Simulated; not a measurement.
Input:

Input:
```yaml
crystal:
  periodic: [false, false, false]
  atoms:
    - {symbol: C, position_ang: [-1.99879924, 0.07436189, -0.20658847]}
    - {symbol: C, position_ang: [-0.52988953, -0.01037419, -0.03086059]}
    - {symbol: C, position_ang: [0.24908235, -0.76539992, 0.73014657]}
    - {symbol: C, position_ang: [1.63947284, -0.59613917, 0.66143123]}
    - {symbol: C, position_ang: [1.94506530, 0.37775223, -0.23425322]}
    - {symbol: S, position_ang: [0.54242819, 1.06757514, -0.97467452]}
    - {symbol: H, position_ang: [-2.35701344, 1.07327210, 0.04101255]}
    - {symbol: H, position_ang: [-2.48921558, -0.64746190, 0.44196778]}
    - {symbol: H, position_ang: [-2.27340379, -0.13481066, -1.24019776]}
    - {symbol: H, position_ang: [2.35781199, -1.15339611, 1.23250878]}
    - {symbol: H, position_ang: [2.91240441, 0.74505865, -0.51659049]}
basis:
  gaussian:
    orbitals: def2-TZVP
hamiltonian:
  xc: b3lyp
  dispersion: d3bj
magnetization: {spin_polarized: true, initial_magnetization: 1}
relax: {f_tol: 0.002, max_steps: 150}
```

Problem. Predict the final energy.

Solution. -591.75703 Eh (B3LYP-D3(BJ)/def2-TZVP). The basis has 222 functions.
